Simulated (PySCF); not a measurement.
A mixed set of molecules.

All values: CAM-B3LYP/def2-SVPD (PySCF) at GFN2-xTB geometries, gas phase, one conformer each. Core orbitals are frozen in the response; Δα² is half the sum of the squared differences of the principal polarisabilities.

Question: Rank by polarisability anisotropy Δα, highest first.
A. `Fc1cnn([SiH3])c1`
B. `[NH2:1][CH2:2][CH2:3][NH:4][Si@H:5]([NH2:6])[F:7]` with H–N1–C2–C3 -60° and 58°, N1–C2–C3–N4 61°, C2–C3–N4–Si5 -99°, C3–N4–Si5–N6 -65°, N4–Si5–N6–H -163° and 54°
C. `[CH3:1][Si@H:2]([PH2:3])[CH2:4][S:5][SiH3:6]` with C1–Si2–P3–H 167° and 74°, C1–Si2–C4–S5 -45°, Si2–C4–S5–Si6 -76°
D. `[CH3:1][C@@H:2]([SiH3:3])[S:4][SiH2:5][PH2:6]` with C1–C2–S4–Si5 72°, C2–S4–Si5–P6 27°, S4–Si5–P6–H 164° and 71°
E. `[CH3:1][S:2][CH2:3][SiH2:4][SiH2:5][PH2:6]` with C1–S2–C3–Si4 59°, S2–C3–Si4–Si5 38°, C3–Si4–Si5–P6 -136°, Si4–Si5–P6–H -161° and -68°

Answer: C (6.75 Å³), D (5.36 Å³), A (4.95 Å³), E (4.15 Å³), B (1.97 Å³).

Question: Rank by dipole moment, lowest first.
A. `[CH3:1][C@@H:2]([SiH3:3])[S:4][SiH2:5][PH2:6]` with C1–C2–S4–Si5 72°, C2–S4–Si5–P6 27°, S4–Si5–P6–H 164° and 71°
B. `[NH2:1][CH2:2][CH2:3][NH:4][Si@H:5]([NH2:6])[F:7]` with H–N1–C2–C3 -60° and 58°, N1–C2–C3–N4 61°, C2–C3–N4–Si5 -99°, C3–N4–Si5–N6 -65°, N4–Si5–N6–H -163° and 54°
C. `[CH3:1][S:2][CH2:3][SiH2:4][SiH2:5][PH2:6]` with C1–S2–C3–Si4 59°, S2–C3–Si4–Si5 38°, C3–Si4–Si5–P6 -136°, Si4–Si5–P6–H -161° and -68°

Answer: C (1.05 D), A (1.27 D), B (2.36 D).

All values together:

```
                 SMILES     formula  μ (D)  HOMO (eV)  LUMO (eV)  α (Å³)  Δα (Å³)  electrons  α per electron (Å³)
         NCCN[Si@H](N)F  C2H10FN3Si   2.36      -8.13       0.94   10.92     1.97         66                0.165
       Fc1cnn([SiH3])c1   C3H5FN2Si   2.45      -8.51       0.85   10.63     4.95         60                0.177
C[C@@H]([SiH3])S[SiH2]P  C2H11PSSi2   1.27      -8.15       0.67   18.69     5.36         82                0.228
     C[Si@H](P)CS[SiH3]  C2H11PSSi2   1.38      -7.96       0.80   18.75     6.75         82                0.229
    CS[Si@](C)([SiH3])P  C2H11PSSi2   1.24      -7.82       0.50   19.43     2.17         82                0.237
       CSC[SiH2][SiH2]P  C2H11PSSi2   1.05      -7.60       0.40   18.98     4.15         82                0.231
```

Conformers: `[NH2:1][CH2:2][CH2:3][NH:4][Si@H:5]([NH2:6])[F:7]` with H–N1–C2–C3 -60° and 58°, N1–C2–C3–N4 61°, C2–C3–N4–Si5 -99°, C3–N4–Si5–N6 -65°, N4–Si5–N6–H -163° and 54°; `[CH3:1][C@@H:2]([SiH3:3])[S:4][SiH2:5][PH2:6]` with C1–C2–S4–Si5 72°, C2–S4–Si5–P6 27°, S4–Si5–P6–H 164° and 71°; `[CH3:1][Si@H:2]([PH2:3])[CH2:4][S:5][SiH3:6]` with C1–Si2–P3–H 167° and 74°, C1–Si2–C4–S5 -45°, Si2–C4–S5–Si6 -76°; `[CH3:1][S:2][Si@:3]([CH3:4])([SiH3:5])[PH2:6]` with C1–S2–Si3–C4 -154°, S2–Si3–P6–H -174° and 94°; `[CH3:1][S:2][CH2:3][SiH2:4][SiH2:5][PH2:6]` with C1–S2–C3–Si4 59°, S2–C3–Si4–Si5 38°, C3–Si4–Si5–P6 -136°, Si4–Si5–P6–H -161° and -68°.

How closely does the mean polarisability follow the number of electrons in this set?

The correlation coefficient is 0.98; α per electron runs from 0.165 to 0.237 Å³.

Timing: 6 timed runs behind this (TDDFT CAM-B3LYP/def2-SVPD; inputs of 12 to 17 atoms) needed 56 s to 1.7 min of wall time each (median 88 s), on one thread of Arm Neoverse N1 or Arm Neoverse V1. The hosts were shared, so the times are rough.
